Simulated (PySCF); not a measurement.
Isomers of C4H8OSi.

All values: PBE0/pcSseg-1 (PySCF) at GFN2-xTB geometries, gas phase, one conformer each.

**Question.** Rank by the lowest Hirshfeld charge on any atom, highest value first.
A. `[O:1]=[CH:2][C:3]1([SiH3:4])[CH2:5][CH2:6]1` with O1–C2–C3–Si4 0°
B. `[CH2:1]=[C:2]1[CH2:3][O:4][CH2:5][SiH2:6]1` with C1–C2–C3–O4 -157°, C2–C3–O4–C5 -46°, C3–O4–C5–Si6 44°, O4–C5–Si6–C2 -25°
C. `[CH2:1]=[CH:2][C@@H:3]1[O:4][CH2:5][SiH2:6]1` with C1–C2–C3–O4 -153°
D. `[CH2:1]=[C:2]1[CH2:3][CH2:4][O:5][SiH2:6]1` with C1–C2–C3–C4 -155°, C2–C3–C4–O5 -32°, C3–C4–O5–Si6 26°, C4–O5–Si6–C2 -10°
E. `[CH3:1][C:2]#[C:3][Si@H:4]([CH3:5])[OH:6]` with C3–Si4–O6–H -55°

**Answer.** B (-0.150 e), C (-0.163 e), A (-0.217 e), D (-0.242 e), E (-0.309 e).

**Question.** Rank by dipole moment, highest first.
A. `C[Si@H]1C=COC1`
B. `[CH2:1]=[C:2]1[CH2:3][O:4][CH2:5][SiH2:6]1` with C1–C2–C3–O4 -157°, C2–C3–O4–C5 -46°, C3–O4–C5–Si6 44°, O4–C5–Si6–C2 -25°
C. `[CH2:1]=[CH:2][C@@H:3]1[O:4][CH2:5][SiH2:6]1` with C1–C2–C3–O4 -153°
D. `[O:1]=[CH:2][C:3]1([SiH3:4])[CH2:5][CH2:6]1` with O1–C2–C3–Si4 0°
E. `[SiH3:1][O:2][C@:3]12[CH2:4][C@H:5]1[CH2:6]2` with Si1–O2–C3–C4 -107°
F. `[CH2:1]=[C:2]1[CH2:3][CH2:4][O:5][SiH2:6]1` with C1–C2–C3–C4 -155°, C2–C3–C4–O5 -32°, C3–C4–O5–Si6 26°, C4–O5–Si6–C2 -10°

**Answer.** D (3.13 D), C (2.17 D), F (1.58 D), B (1.32 D), A (1.10 D), E (0.45 D).

**Question.** Rank by LUMO energy, highest first.
A. `[CH3:1][C:2]#[C:3][Si@H:4]([CH3:5])[OH:6]` with C3–Si4–O6–H -55°
B. `C[Si@H]1C=COC1`
C. `[O:1]=[CH:2][C:3]1([SiH3:4])[CH2:5][CH2:6]1` with O1–C2–C3–Si4 0°
D. `[CH2:1]=[C:2]1[CH2:3][O:4][CH2:5][SiH2:6]1` with C1–C2–C3–O4 -157°, C2–C3–O4–C5 -46°, C3–O4–C5–Si6 44°, O4–C5–Si6–C2 -25°

**Answer.** B (0.37 eV), A (0.20 eV), D (-0.45 eV), C (-0.70 eV).

All values together:

```tsv
SMILES	μ (D)	HOMO (eV)	LUMO (eV)	lowest IAO charge (e)	highest IAO charge (e)	lowest Hirshfeld charge (e)	highest Hirshfeld charge (e)
C=C[C@@H]1OC[SiH2]1	2.17	-6.91	-0.39	-0.407 (O)	+0.705 (Si)	-0.163 (O)	+0.354 (Si)
CC#C[Si@H](C)O	2.02	-7.58	0.20	-0.791 (O)	+1.164 (Si)	-0.309 (O)	+0.429 (Si)
O=CC1([SiH3])CC1	3.13	-7.57	-0.70	-0.402 (O)	+0.612 (Si)	-0.217 (O)	+0.302 (Si)
C=C1CCO[SiH2]1	1.58	-7.58	-0.35	-0.656 (O)	+0.990 (Si)	-0.242 (O)	+0.399 (Si)
C=C1COC[SiH2]1	1.32	-7.08	-0.45	-0.387 (O)	+0.712 (Si)	-0.150 (O)	+0.331 (Si)
[SiH3]O[C@]12C[C@H]1C2	0.45	-6.71	0.31	-0.600 (O)	+0.888 (Si)	-0.209 (O)	+0.391 (Si)
C[Si@H]1C=COC1	1.10	-6.54	0.37	-0.725 (C)	+0.887 (Si)	-0.214 (C)	+0.361 (Si)
```

Conformers: `[CH2:1]=[CH:2][C@@H:3]1[O:4][CH2:5][SiH2:6]1` with C1–C2–C3–O4 -153°; `[CH3:1][C:2]#[C:3][Si@H:4]([CH3:5])[OH:6]` with C3–Si4–O6–H -55°; `[O:1]=[CH:2][C:3]1([SiH3:4])[CH2:5][CH2:6]1` with O1–C2–C3–Si4 0°; `[CH2:1]=[C:2]1[CH2:3][CH2:4][O:5][SiH2:6]1` with C1–C2–C3–C4 -155°, C2–C3–C4–O5 -32°, C3–C4–O5–Si6 26°, C4–O5–Si6–C2 -10°; `[CH2:1]=[C:2]1[CH2:3][O:4][CH2:5][SiH2:6]1` with C1–C2–C3–O4 -157°, C2–C3–O4–C5 -46°, C3–O4–C5–Si6 44°, O4–C5–Si6–C2 -25°; `[SiH3:1][O:2][C@:3]12[CH2:4][C@H:5]1[CH2:6]2` with Si1–O2–C3–C4 -107°.

Time and hardware: 7 timed runs behind this (PBE0/pcSseg-1 NMR shielding; inputs of 14 atoms) needed 8.6 to 39 s of wall time each (median 22 s), on one thread of various AMD EPYC and Arm Neoverse processors. The hosts were shared with other jobs.
